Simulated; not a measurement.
Fm4+, configuration [Rn] 5f10.

Calculated with a radial shooting solver on a logarithmic mesh with Libxc functionals: scalar-relativistic Kohn-Sham, PBE, spin-unpolarised, spherical densities, finite nucleus; Fermi nuclear charge, rms radius 5.89 fm (estimated from 0.836 A^(1/3) + 0.57 fm).

Energy parts (eV):
total: -943947.77
kinetic: 1153327.67
electron-nucleus: -2424942.87
Hartree: 342596.97
exchange-correlation: -14929.55

Orbitals (lengths in bohr, moments of r in powers of bohr; r(max) is where P^2 peaks):
orbital,occ.,eigenvalue (eV),<r^4>,r(max),<r>,<r^2>
1s,2,-142608.1,1.239e-07,0.006920,0.01200,0.0002050
2s,2,-27597.31,0.00001623,0.04225,0.05032,0.003027
2p,6,-22195.28,0.00001625,0.03708,0.04811,0.002844
3s,2,-7184.993,0.0005708,0.1203,0.1301,0.01943
3p,6,-5713.422,0.0007308,0.1253,0.1364,0.02161
3d,10,-4596.367,0.0005718,0.1029,0.1247,0.01814
4s,2,-1951.328,0.01106,0.2669,0.2794,0.08807
4p,6,-1472.238,0.01609,0.2895,0.3047,0.1054
4d,10,-1046.613,0.01976,0.2919,0.3148,0.1139
4f,14,-616.2309,0.02005,0.2496,0.3046,0.1077
5s,2,-485.2210,0.1792,0.5430,0.5665,0.3586
5p,6,-331.3876,0.3038,0.6080,0.6423,0.4628
5d,10,-185.2930,0.5758,0.6770,0.7397,0.6208
6s,2,-105.1349,3.939,1.128,1.223,1.666
6p,6,-67.5774,9.314,1.357,1.505,2.532
5f,10,-51.5573,2.924,0.8129,1.023,1.247

The highest occupied level is 5f at -51.557 eV. Summed over all electrons, <r^2> = 44.52 bohr^2, which gives a Langevin (diamagnetic) susceptibility term of -35.3 x 10^-6 cm^3/mol.

Timing: the run behind this took 0.13 s of wall time on one thread (processor not recorded).
